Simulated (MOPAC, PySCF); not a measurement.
F7H7, neutral singlet in the gas phase. 

Cartesian coordinates (Å):
```xyz
14

F      2.7003    -0.0537    -0.4535
H      2.3509     0.8510    -0.4110
F      1.7483     2.1941    -0.3342
H      0.8728     2.2691     0.0760
F     -0.4557     2.2843     0.7210
H     -1.2002     1.8554     0.2692
F     -2.2684     1.1448    -0.4509
H     -2.4214     0.2126    -0.2258
F     -2.5633    -1.2037     0.1458
H     -1.8076    -1.7825    -0.0415
F     -0.6030    -2.5776    -0.3484
H      0.2290    -2.3000     0.0656
F      1.4459    -1.7854     0.7215
H      1.9723    -1.1085     0.2661
```
Charge 0, spin multiplicity 1.

All levels are single points at this geometry (B3LYP-D3(BJ)/def2-TZVP); Pople sets use spherical d functions. Orbital energies aren't observables, and empty levels follow the basis.

```csv
level,HOMO (eV),LUMO (eV),gap (eV),dipole (D),"vertical IE, Delta-SCF (eV)"
CAM-B3LYP-D3(BJ)/def2-TZVP in PySCF,-14.08,0.99,15.07,0.03,–
PBE-D3(BJ)/def2-TZVP in PySCF,-10.21,-0.63,9.58,0.03,–
PBE0-D3(BJ)/def2-TZVP in PySCF,-12.47,0.28,12.75,0.03,–
B3LYP/6-31G* in PySCF,-11.23,1.66,12.89,0.03,13.44
HF/6-31G* in PySCF,-17.73,5.90,23.63,0.03,16.54
PM3 in MOPAC,-15.66,2.50,18.17,0.03,–
```
